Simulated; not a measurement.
(OMe)2Zr(OSiH2)2O (C₂H₁₀O₅Si₂Zr), 20 atoms. Hardware: 2 threads of AMD EPYC 7R13 on a shared host and a share (18 GiB) of an NVIDIA H100 80GB HBM3.

In the def2 sets Zr takes a core potential; there is no spin–orbit coupling. Correlated methods freeze 17 core orbitals; core or outer-core shells of Zr are correlated, in sets that lack core-valence functions.

(1) How many basis functions does each of these runs have, and roughly what does it cost? PBE-D4/def2-SVP, charge 0 singlet, energy, from earlier orbitals; PBE-D4/def2-TZVP, charge 1 doublet at the geometry of the charge 0 singlet, energy, from earlier orbitals; RPA@PBE/def2-TZVP, charge 0 singlet, energy, from earlier orbitals; PBE-D4/def2-SVP, charge -1 doublet, relaxation, 19 steps; PBE0-D4/def2-TZVP, charge 1 doublet, energy, from earlier orbitals; PBE0-D4/def2-TZVP, charge 0 triplet at the geometry of the charge 0 singlet, energy; HF/def2-TZVP, charge 0 singlet, energy, from earlier orbitals; PBE-D4/def2-TZVP, charge 0 singlet, energy, from earlier orbitals; PBE0-D4/def2-SVP, charge 0 singlet, energy, from earlier orbitals; PBE-D4/def2-TZVP, charge -1 doublet at the geometry of the charge 0 singlet, energy, from earlier orbitals; PBE0-D4/def2-TZVP, charge -1 doublet at the geometry of the charge 0 singlet, energy; PBE0-D4/def2-TZVP, charge 1 doublet at the geometry of the charge 0 singlet, energy.

## Answers

(1) Other jobs shared the machine, so times can vary by a factor of up to 3.

| run | functions | fitting or Cholesky vectors | wall time | peak host memory (GiB) |
| --- | --- | --- | --- | --- |
| PBE-D4/def2-SVP, charge 0 singlet, energy, from earlier orbitals | 215 | 2281 | 1.9 s | 0.85 |
| PBE-D4/def2-TZVP, charge 0 singlet, energy, from earlier orbitals | 391 | 2380 | 2.1 s | 0.9 |
| PBE0-D4/def2-SVP, charge 0 singlet, energy, from earlier orbitals | 215 | 2356 | 2.2 s | 0.85 |
| HF/def2-TZVP, charge 0 singlet, energy, from earlier orbitals | 391 | 2887 | 2.2 s | 0.9 |
| RPA@PBE/def2-TZVP, charge 0 singlet, energy, from earlier orbitals | 391 | 2714 | 4.4 s | 1.8 |
| PBE-D4/def2-TZVP, charge -1 doublet at the geometry of the charge 0 singlet, energy, from earlier orbitals | 391 | 2380 | 6 s | 1 |
| PBE-D4/def2-TZVP, charge 1 doublet at the geometry of the charge 0 singlet, energy, from earlier orbitals | 391 | 2380 | 7 s | 1 |
| PBE0-D4/def2-TZVP, charge 1 doublet, energy, from earlier orbitals | 391 | 2490 | 12 s | 1 |
| PBE0-D4/def2-TZVP, charge -1 doublet at the geometry of the charge 0 singlet, energy | 391 | 2490 | 13 s | 1.1 |
| PBE0-D4/def2-TZVP, charge 0 triplet at the geometry of the charge 0 singlet, energy | 391 | 2490 | 15 s | 1.1 |
| PBE0-D4/def2-TZVP, charge 1 doublet at the geometry of the charge 0 singlet, energy | 391 | 2490 | 25 s | 1.1 |
| PBE-D4/def2-SVP, charge -1 doublet, relaxation, 19 steps | 215 | 2281 | 70 s | 0.88 |
